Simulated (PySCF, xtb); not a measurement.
Al(F)2(OH)(AsH3) (AlAsF2H4O), SMILES [AsH3].[OH][Al]([F])[F] (of its parts, which are bonded in the computed structure), neutral, multiplicity 1.

GFN2-xTB (xtb 6.7.1) at its own geometry gives an orbital gap of 6.48 eV and a dipole moment of 4.31 D.

Coordinates come from a ωB97X-D3(BJ)/def2-SVP optimisation. A frequency run showed that this geometry is not a minimum. The structure was generated by enumeration; whether it is a known compound was not checked. Other conformers were not sampled.

Q: What does HF/def2-TZVP in PySCF give? (An estimate is asked for; the answer gives what the named calculation found.)

A: gap 15.22 eV (levels -12.48 and 2.73 eV), dipole 4.30 D.
